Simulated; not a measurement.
Program: an electronic-structure code. Geometries: PBE0-D4/def2-TZVP. ΔE: electronic, gas phase. CBS: MP2 limit from def2 TZ/QZ plus the TZ coupled-cluster correction, frozen cores. DFT in def2-TZVPP. For Ge outer-core shells are correlated without core-valence functions, which leaves a few kJ/mol of doubt a bond. Scalar relativity is left out up to krypton.

Reaction (substitution at a C–S bond): `C[S][GeH]` + `C=C1N[SiH2]1` → `C=C1[SiH2]N1C` + `[SH][GeH]`

```tsv
level	ΔE (kcal/mol)
PBE-D4	4.0
PBE0-D4	3.5
r2SCANh-D4	4.1
r2SCANh	4.2
BHLYP	2.4
SCS-MP2/def2-TZVPP	3.0
CCSD/def2-TZVPP	2.7
HF/def2-QZVPP	1.1
```

Problem. What does CCSD(T)/CBS give? (An estimate is asked.)

Solution. The program gave: +4.4 kcal/mol. The listed levels differ from it by -0.4, -0.9, -0.3, -0.2, -2.0, -1.4, -1.7, -3.3 kcal/mol.

Problem. What do rigid-rotor, harmonic-oscillator terms from PBE0-D4/def2-TZVP frequencies (298.15 K, 1 bar) make of the CCSD(T)/CBS value? (An estimate is asked.)

Solution. The calculation gave: ΔZPE = -1.0 kcal/mol, ΔH = +3.5 kcal/mol, ΔS = 4 J/(mol·K), ΔG = +3.2 kcal/mol.

Largest T1 diagnostic among the species: 0.015.

From BLYP to BHLYP (50 % exact exchange), in def2-TZVPP and without D4, ΔE moves by −1.1 kcal/mol. In def2-TZVPP, CCSD(T) changes the Hartree–Fock value by +2.0 kcal/mol (the triples alone add +0.5 kcal/mol) and MP2 changes it by +2.4 kcal/mol. At CCSD(T), def2-SVP lies −4.7 kcal/mol from the extrapolated value and def2-TZVPP −1.2 kcal/mol.

CCSD(T)/CBS has its own doubt, a few kJ/mol and more with outer-core shells, so smaller differences from it don't rank the levels.

Wall-clock times of runs on species here (4 to 12 atoms): PBE0-D4/def2-TZVPP single point (4 runs), 1.2 to 3.4 s each; r2SCANh-D4/def2-TZVPP single point (4 runs), 2.2 to 5.5 s each; PBE0-D4/def2-TZVP relaxation (4 runs), 8.5 to 56 s each; PBE0-D4/def2-TZVP vibrational analysis (4 runs), 21 s to 2.1 min each. They ran on 2 to 4 threads of Arm Neoverse V1 or Arm Neoverse V2 (where recorded). Some hosts were shared, so the times are rough. The program was a development build.
